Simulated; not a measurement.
Results of a calculation; reference values are marked as such.
Fr, 87 electrons, occupied as [Hg] 6p5 7s1 7p1 (not the ground configuration). Code: a radial shooting solver on a logarithmic mesh with Libxc functionals. Model: scalar-relativistic Kohn-Sham, SCAN, spin-polarised, spherical densities, finite nucleus; open shells are filled with parallel spins first (spin-orbit coupling, left out, can overturn this in heavy ions); meta-GGA in the generalised Kohn-Sham scheme; Fermi nuclear charge, rms radius 5.6951 fm.

Local quantities along the radius. ELF = 1/(1 + alpha^2) is the electron localisation function; alpha = (tau - tau_W)/tau_unif compares the Pauli kinetic energy density with that of the uniform gas (summed over spins); r v_xc is r times the local exchange-correlation potential of spin up (hartree bohr, multiplicative part alone); -r V(r) is the screened charge that the Kohn-Sham potential of spin up presents (atomic units). tau is taken from the large components.

r (bohr),ELF,alpha,r v_xc,-r V(r)
0.001858,0.999,0.02941,-0.2398,85.96
0.00218,0.999,0.03283,-0.2647,85.77
0.002579,0.999,0.03754,-0.2936,85.53
0.003051,0.998,0.04387,-0.3253,85.26
0.003609,0.997,0.05257,-0.3597,84.93
0.00427,0.996,0.06481,-0.3966,84.56
0.005051,0.993,0.08255,-0.4358,84.11
0.005927,0.989,0.1075,-0.4752,83.63
0.007011,0.979,0.1475,-0.5194,83.05
0.008294,0.957,0.2111,-0.5695,82.38
0.009811,0.910,0.3143,-0.6345,81.62
0.01161,0.812,0.4814,-0.7289,80.78
0.01362,0.657,0.7229,-0.5271,79.58
0.01611,0.473,1.055,-0.5368,78.39
0.01906,0.356,1.344,-0.6922,77.18
0.02255,0.341,1.391,-0.6879,75.63
0.02667,0.425,1.163,-0.4948,73.69
0.0313,0.565,0.8768,-1.073,72.40
0.03702,0.693,0.6655,-1.025,70.17
0.0438,0.743,0.5875,-1.099,67.85
0.05181,0.702,0.6508,-1.173,65.31
0.06129,0.557,0.8918,-0.4417,61.75
0.07192,0.396,1.235,-1.214,59.61
0.08508,0.356,1.345,-1.097,56.19
0.1006,0.482,1.036,-1.052,52.58
0.119,0.655,0.7263,-1.540,49.30
0.1408,0.710,0.6397,-1.588,45.46
0.1666,0.593,0.8278,-0.8341,40.78
0.1955,0.365,1.318,-1.482,37.64
0.2313,0.310,1.493,-1.372,33.46
0.2736,0.513,0.9753,-1.334,29.28
0.3236,0.696,0.6605,-1.872,25.80
0.3828,0.703,0.6501,-1.884,22.14
0.4492,0.556,0.8933,-0.8617,18.06
0.5314,0.350,1.363,-1.524,15.90
0.6286,0.353,1.353,-1.395,13.21
0.7436,0.558,0.8904,-1.786,11.27
0.8797,0.669,0.7034,-1.593,9.060
1.032,0.582,0.8468,-0.6962,6.574
1.221,0.418,1.179,-1.496,6.028
1.445,0.376,1.287,-1.161,4.608
1.709,0.476,1.050,-1.093,3.665
2.021,0.647,0.7392,-1.211,3.101
2.372,0.649,0.7359,-0.8173,2.224
2.806,0.436,1.138,-1.349,2.389
3.319,0.167,2.234,-0.7511,1.518
3.927,0.195,2.033,-0.9445,1.490
4.645,0.423,1.167,-0.5853,0.9465
5.495,0.703,0.6492,-0.7304,0.9448
6.448,0.678,0.6884,-0.7932,0.9077
7.628,0.519,0.9633,-0.7024,0.7526
9.023,0.364,1.321,-0.8939,0.9119
10.67,0.126,2.633,-0.2394,0.2445
12.63,0.030,5.723,-0.2680,0.2691
14.82,0.005,14.09,-0.1714,0.1716
17.53,0.000,45.52,-0.08353,0.08356

On this mesh the ELF has minima near r = 0.023, 0.085, 0.23, 0.53, 1.4, 3.3 bohr, which separate the shells, and maxima near 0.044 (0.74), 0.14 (0.71), 0.38 (0.70), 0.88 (0.67), 2.4 (0.65), 5.5 (0.70).

Self-consistent cycle (total energy in hartree, residual of the potential): 1: -24247.30222, 8e+00; 2: -24250.28310, 4e+00; 3: -24251.37133, 1e+00; 4: -24251.62646, 7e-02; 5: -24251.64452, 3e-02; 6: -24251.65257, 1e-02; 7: -24251.65361, 8e-03; 8: -24251.65378, 5e-03; 9: -24251.65369, 3e-03; 10: -24251.65367, 2e-03; 11: -24251.65369, 1e-03; 12: -24251.65373, 9e-04; 13: -24251.65373, 5e-04; 14: -24251.65372, 3e-04; 15: -24251.65372, 1e-04; 16: -24251.65372, 8e-05; 17: -24251.65372, 5e-05; 18: -24251.65372, 4e-05; 19: -24251.65372, 2e-05; 20: -24251.65372, 1e-05; 21: -24251.65372, 8e-06.

Time and hardware: the run behind this took 0.63 s (wall time) on one thread (processor not recorded).
